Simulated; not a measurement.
`C[SiH](S)[AlH][OH]` and `CO[SiH](C)S` differ in one atom or group.

PBE0-D4/def2-TZVP geometries, multiplicity 1. Each molecule was computed in one conformer, which needn't be the lowest. `C[SiH](S)[AlH][OH]` holds a close contact that its SMILES doesn't draw: Al···S 2.63 Å.

```tsv
property	`C[SiH](S)[AlH][OH]`
size of the dipole moment (PBE/def2-TZVPP) / D	1.72
HOMO–LUMO gap (ωB97M-V/def2-TZVPP) / eV	10.01
LUMO energy (ωB97M-V/def2-TZVPP) / eV	1.38
size of the dipole moment (B3LYP/def2-TZVPP) / D	1.72
LUMO energy (B3LYP/def2-TZVPP) / eV	-0.46
size of the dipole moment (ωB97M-V/def2-TZVPP) / D	1.68
```

Q: What does the change do to each property? (An estimate is asked.)

A: the program gave:
```json
{"property": "size of the dipole moment (PBE/def2-TZVPP) / D", "`CO[SiH](C)S`": "1.06", "shift": "-0.66"}
{"property": "HOMO–LUMO gap (ωB97M-V/def2-TZVPP) / eV", "`CO[SiH](C)S`": "11.84", "shift": "1.83"}
{"property": "LUMO energy (ωB97M-V/def2-TZVPP) / eV", "`CO[SiH](C)S`": "2.15", "shift": "0.77"}
{"property": "size of the dipole moment (B3LYP/def2-TZVPP) / D", "`CO[SiH](C)S`": "1.14", "shift": "-0.58"}
{"property": "LUMO energy (B3LYP/def2-TZVPP) / eV", "`CO[SiH](C)S`": "0.12", "shift": "0.58"}
{"property": "size of the dipole moment (ωB97M-V/def2-TZVPP) / D", "`CO[SiH](C)S`": "1.14", "shift": "-0.54"}
```

With PBE0 the HOMO falls by 0.80 eV and the LUMO rises by 0.68 eV, so the gap widens by about 1.48 eV. PBE moves the HOMO by -0.58 eV and ωB97M-V by -1.06 eV. Dipoles are sizes alone; their direction can turn.

B3LYP here is the variant with VWN-RPA as its local correlation; programs differ in this.

Positive LUMOs are unbound, so they and the gaps depend on the basis.

Wall times of runs on species here (12 to 13 atoms): PBE0-D4/def2-TZVPP single point (2 runs), 4.2 to 8 s each on 2 to 4 threads, plus one NVIDIA H100 GPU for one of the runs; wB97M-V/def2-TZVPP single point (2 runs), 13 to 16 s each on 2 to 4 threads, plus one NVIDIA H100 GPU for one of the runs; PBE0-D4/def2-TZVP relaxation (2 runs), 50 to 67 s each on 2 to 4 threads, plus one NVIDIA H100 GPU for one of the runs. They ran on AMD EPYC 7R13 or Arm Neoverse V2. The hosts and some GPUs were shared, and the program was a development build.
